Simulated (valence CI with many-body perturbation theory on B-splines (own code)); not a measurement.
The numbers below are computed, except where a source is named.
Fr²⁴⁺ in three bases

Level of theory: valence CI with perturbative core correlation (CI+MBPT): three valence electrons over a frozen Dirac-Fock core [Kr] 4d10 4f14, a basis of 9 s, 9 p, 8 d, 6 f, 3 g, 1 h functions for each j, with the one-electron correlation potential Σ1 (screened to all orders), the two-electron term Σ2, the three-electron term Σ3, Breit, model QED; selected single and double excitations, second order for the rest, scaled by the run's own slope (own B-spline code, finite nucleus).

No measured spectrum was set against this ion. As an estimate, levels hold to about 250 cm⁻¹ or 0.2 % of their energy and the worst to 1 %, as in measured heavy ions of charge 2 to 7. The list stops below the first excitations out of the core.

The reference run has the lowest level (5s^2 5p1/2) J=1/2 and an ionisation energy of 707.622 eV. Its largest variational space holds 4326 state functions.

Levels are named by their leading jj configuration (3d3/2^4 stands for four electrons in 3d with j = 3/2), which in mixed levels can hold well under half, so a name can repeat and another be missing. Letters in brackets count levels of one name in rising energy.

Changed runs:
A. basis 6 s, 6 p, 5 d, 3 f, 1 g
B. basis 5 s, 5 p, 4 d, 2 f

Excitation energies of the reference run in cm⁻¹, and shifts in cm⁻¹:

```csv
Level,Reference,A,B
(5s^2 5p3/2) J=3/2,383835,-37,-66
(5s 5p1/2^2) J=1/2,453745,-27,-40
(5s 5p1/2 5p3/2) J=3/2 [a],781757,-181,-469
(5s 5p1/2 5p3/2) J=5/2,818307,-80,-133
(5s 5p1/2 5p3/2) J=3/2 [b],867113,+16,+159
Ionisation energy (eV),707.622,-0.024,-0.061
```

Cost: 3 timed runs behind this needed 42 to 63 s of wall time each, on one thread of Intel Xeon 6975P-C (Granite Rapids). The hosts were shared with other jobs, which can slow a run.
